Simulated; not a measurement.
Trial structure: H9NSi3 (intended: SMILES [SiH3]N[SiH2][SiH3]), torsions set: Si1-N2-Si3-Si4 = 0 deg, H5-Si1-N2-Si3 = -60 deg, N2-Si3-Si4-H11 = 120 deg.

```xyz
13

Si     0.3251     0.7066     1.5225
N      0.1096    -1.0547     1.2725
Si    -0.1342    -1.3422    -0.4802
Si    -0.0670     0.5939    -1.5968
H      1.4982     1.1635     0.7631
H      0.5397     0.9889     2.9503
H     -0.8632     1.4294     1.0454
H     -0.7843    -1.3148     1.7457
H      0.9490    -2.2023    -0.9785
H     -1.4182    -2.0198    -0.7209
H      1.0254     0.5521    -2.5800
H      0.1641     1.6943    -0.6496
H     -1.3443     0.8050    -2.2934
```
Charge 0, spin multiplicity 1.

Level of theory: B3LYP (VWN5)-D3(BJ)/def2-TZVP, restricted.

After 37 energy evaluations the energy has fallen by 89.0 kJ/mol and the intended bonds are there. The end point (C1): minimum. The set torsions now read -67, -2, 176°.

Final geometry:
```xyz
13

Si     0.2823     0.6488     2.0365
N     -0.4670    -0.5742     1.0709
Si     0.0446    -1.1635    -0.4826
Si    -0.1544     0.4719    -2.1584
H      1.4975     1.0722     1.3037
H      0.6636     0.1404     3.3775
H     -0.5997     1.8255     2.2400
H     -1.3136    -0.9907     1.4322
H      1.4582    -1.6200    -0.4297
H     -0.8117    -2.3307    -0.8139
H      0.3804    -0.0212    -3.4540
H      0.5985     1.6934    -1.7748
H     -1.5788     0.8480    -2.3473
```

Another start of this set ends 1.31 kJ/mol lower at this level (same bonds; that end against this one: another conformation, Si–N–Si–Si torsions 17° against 67°; C1). Bonds are judged by distance (1.2 times the sum of covalent radii, 1.32 for bridging hydrogen, 1.5 where pieces are held stiffly; atoms across a flat four-ring of two O, N, S or halogen bridges, and doubly bridged s-block atoms, are not joined).
